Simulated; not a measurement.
System: C2H10OSi2, net charge 0, singlet state. SMILES: COC[SiH2][SiH3]

Atoms: C1, O2, C3, Si4, Si5, H6, H7, H8, H9, H10, H11, H12, H13, H14, H15. Bonds: C1-O2, C1-H6, C1-H7, C1-H8, O2-C3, C3-Si4, C3-H9, C3-H10, Si4-Si5, Si4-H11, Si4-H12, Si5-H13, Si5-H14, Si5-H15.

Optimised bond lengths (Å) and angles (degrees) at several levels: r2SCAN/def2-TZVP with the program; B3LYP-D3(BJ)/def2-TZVP with the program; PBE0/def2-TZVP with the program.

```
coordinate  r2SCAN/def2-TZVP  B3LYP-D3(BJ)/def2-TZVP  PBE0/def2-TZVP
----------  ----------------  ----------------------  --------------
C1-O2                  1.414                   1.413           1.403
C1-H6                  1.099                   1.097           1.099
C1-H8                  1.090                   1.089           1.090
O2-C3                  1.421                   1.420           1.408
C3-Si4                 1.896                   1.898           1.895
C3-H9                  1.103                   1.100           1.102
Si4-Si5                2.339                   2.343           2.341
Si4-H11                1.490                   1.486           1.491
O2-C1-H6               111.1                   111.2           111.3
O2-C1-H8               107.3                   107.4           107.6
H6-C1-H7               108.6                   108.6           108.4
H6-C1-H8               109.3                   109.2           109.1
C1-O2-C3               112.1                   113.2           112.7
```
